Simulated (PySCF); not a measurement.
Geometry:
```tsv
atom	x (Å)	y (Å)	z (Å)
In1	0.002	-0.042	-0.039
O2	1.710	-0.503	0.871
C3	2.816	0.355	0.886
H4	3.018	0.844	-0.086
H5	3.714	-0.233	1.147
H6	2.720	1.157	1.643
O7	-0.079	1.591	-1.173
C8	-1.244	2.020	-1.817
H9	-0.985	2.862	-2.483
H10	-2.017	2.388	-1.115
H11	-1.717	1.241	-2.446
O12	-1.569	-1.255	0.111
C13	-1.581	-2.367	0.961
H14	-0.727	-3.054	0.806
H15	-2.502	-2.944	0.766
H16	-1.591	-2.092	2.034
```

Geometry: PBE0-D3(BJ)/def2-SVP; GIAO shifts from PySCF, gas phase, scalar relativity only through the core potential, averaged over equivalent atoms.

At B3LYP/pcSseg-1 (def2-TZVP on In) (197 basis functions, 73 s wall time on 1 thread of an Intel Xeon, shared host):
```
                          atoms  δ (ppm)
                      O2/O7/O12     75.9
                      C3/C8/C13     61.5
H4/H5/H6/H9/H10/H11/H14/H15/H16     4.12
```

Shifts are taken against calculated references (same method and geometry level): $^{17}$O (σref 334.04) vs H2O; TMS for $^{13}$C (σref 179.24) and $^{1}$H (σref 31.38).

Predict the values at PBE0/pcSseg-1 (def2-TZVP on In) on the same geometry.

Answers


| atoms | δ at PBE0/pcSseg-1 (def2-TZVP on In) | change |
| --- | --- | --- |
| O2/O7/O12 | 58.2 | -17.7 |
| C3/C8/C13 | 60.1 | -1.4 |
| H4/H5/H6/H9/H10/H11/H14/H15/H16 | 4.04 | -0.08 |

Shifts are taken against calculated references (same method and geometry level): $^{17}$O (334.56 ppm) against H2O; TMS for $^{13}$C (184.41 ppm), $^{1}$H (31.27 ppm).

The largest change is at O2/O7/O12 (oxygen bonded to C, In). Cost: 197 basis functions, 110 s wall time on 1 thread of an Intel Xeon, shared host.

In is described by an effective core potential, so it has no shielding of its own here; spin–orbit effects on the atoms bonded to it, which can be large, are absent, and the values of these neighbours are rough. Experimental scales use liquid or dissolved standards, which lie at an offset from isolated H2O (liquid H2O: subtract about 36 ppm).
